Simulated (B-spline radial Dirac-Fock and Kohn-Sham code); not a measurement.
**Scattering functions of Ac³³⁺**

System: the Ac³³⁺ ion, [Kr] 4d10 4f10.

The run's input, task.json:

```json
{"items": [{
  "Z": 89,
  "q": 33,
  "cfg": [[1, 0, 2], [2, 0, 2], [2, 1, 6], [3, 0, 2], [3, 1, 6], [3, 2, 10], [4, 0, 2], [4, 1, 6], [4, 2, 10], [4, 3, 10]],
  "A": 227,
  "rrms": 5.6697,
  "do": ["scatter"],
  "s": [0.0, 0.05, 0.1, 0.15, 0.2, 0.25, 0.3, 0.35, 0.4, 0.45, 0.5, 0.6, 0.7, 0.8, 0.9, 1.0, 1.1, 1.2, 1.4, 1.6, 1.8, 2.0, 2.5, 3.0, 3.5, 4.0, 5.0, 6.0],
  "pz": [0, 0.1, 0.2, 0.3, 0.4, 0.5, 0.6, 0.8, 1.0, 1.2, 1.4, 1.6, 1.8, 2.0, 2.5, 3.0, 4.0, 5.0, 7.0, 10.0, 15.0, 20.0, 30.0, 40.0, 60.0, 100.0],
  "hv_scatter": [1000, 2000, 5000, 10000, 20000, 50000, 100000, 200000]
}]}
```

Launch: `python xray_run.py task.json out`

These are calculated numbers from a radial B-spline solver; the model is Dirac-Fock orbitals of the configuration average with a finite nucleus. f₀ is the Fourier transform of the spherical electron density, S the Waller-Hartree incoherent function, and s = sin θ/λ.

```
s (Å⁻¹)      f₀       S
      0  56.000   0.000
   0.05  55.919   0.058
    0.1  55.676   0.233
   0.15  55.275   0.520
    0.2  54.721   0.914
   0.25  54.021   1.409
    0.3  53.184   1.997
   0.35  52.219   2.667
    0.4  51.139   3.409
   0.45  49.955   4.213
    0.5  48.682   5.068
    0.6  45.923   6.887
    0.7  42.974   8.788
    0.8  39.944  10.704
    0.9  36.932  12.589
      1  34.023  14.409
    1.1  31.280  16.150
    1.2  28.753  17.804
    1.4  24.436  20.866
    1.6  21.116  23.647
    1.8  18.664  26.199
      2  16.872  28.551
    2.5  13.979  33.582
      3  11.838  37.433
    3.5   9.875  40.329
      4   8.183  42.570
      5   5.970  45.866
      6   4.909  48.188
```

f₀ starts at the number of electrons, 56, and has fallen to half at s ≈ 1.23 Å⁻¹. The sum of ⟨r²⟩ over the electrons is 4.412 bohr².
